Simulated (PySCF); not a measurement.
## From orbital energies to the Hartree-Fock energy

System: CH2NO, charge -1, singlet, at a GFN2-xTB geometry (a state made from the parent by changing its charge). Level: DF-HF/6-311++G** in PySCF. Sums are taken with unrounded values, so a last digit can differ.

Occupied orbital energies (Eh, each doubly occupied): -20.27938, -15.29220, -11.09812, -1.12258, -0.92529, -0.56112, -0.40481, -0.39459, -0.31709, -0.20950, -0.18064, -0.13638. One-electron energy -363.20138 Eh, nuclear repulsion 64.13368 Eh.

Task: Work out the total energy, and say why twice the sum of orbital energies isn't the electronic energy.

Result: Twice the sum of the occupied levels is -101.84337 Eh. It holds the one-electron energy once and the electron-electron energy twice, since each pair is counted from both sides: 2Σε = E1 + 2 E2. So E2 = (-101.84337 - (-363.20138))/2 = 130.67901 Eh, and E = E1 + E2 + E_nuc = -168.38869 Eh. PySCF's converged energy is -168.38870 Eh.
